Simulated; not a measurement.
All-electron atom: neutral carbon in [He] 2s2 2p2. All-electron calculation, scalar-relativistic Kohn-Sham, PBE, spin-polarised, spherical densities, point nucleus; open shells are filled with parallel spins first. Program: a radial shooting solver on a logarithmic mesh with Libxc functionals.

Local quantities along the radius. ELF = 1/(1 + alpha^2) is the electron localisation function; alpha = (tau - tau_W)/tau_unif compares the Pauli kinetic energy density with that of the uniform gas (summed over spins). tau is taken from the large components.

```
   r/bohr * ELF (the largest magnitude, 1, reaches the edge; | marks zero)
 0.008388 |                                                      *
  0.01041 |                                                      *
  0.01292 |                                                      *
  0.01604 |                                                      *
   0.0199 |                                                      *
   0.0247 |                                                      *
  0.03065 |                                                      *
  0.03805 |                                                      *
  0.04722 |                                                      *
   0.0586 |                                                      *
  0.07273 |                                                      *
  0.09027 |                                                      *
    0.112 |                                                      *
    0.139 |                                                      *
   0.1726 |                                                      *
   0.2142 |                                                      *
   0.2658 |                                                     *
   0.3299 |                                                *
   0.4094 |                        *
   0.5082 |     *
   0.6307 |    *
   0.7827 |                *
   0.9714 |                                       *
    1.206 |                                               *
    1.496 |                                                *
    1.857 |                                               *
    2.305 |                                          *
    2.861 |                                *
     3.55 |                *
    4.406 |    *
    5.469 |*
    6.787 *
```

On this mesh the ELF has minima near r = 0.56 bohr, which separate the shells, and maxima near 1.5 (0.89).

Self-consistent cycle (total energy in hartree, residual of the potential): 1: -37.782397, 5e-01; 2: -37.797630, 4e-01; 3: -37.810276, 1e-02; 4: -37.810289, 5e-03; 5: -37.810290, 6e-04; 6: -37.810290, 4e-04; 7: -37.810290, 2e-05; 8: -37.810290, 1e-06; 9: -37.810290, 3e-07; 10: -37.810290, 7e-08; 11: -37.810290, 2e-08; 12: -37.810290, 1e-09.

The run behind this took 0.11 s on one thread (processor not recorded).
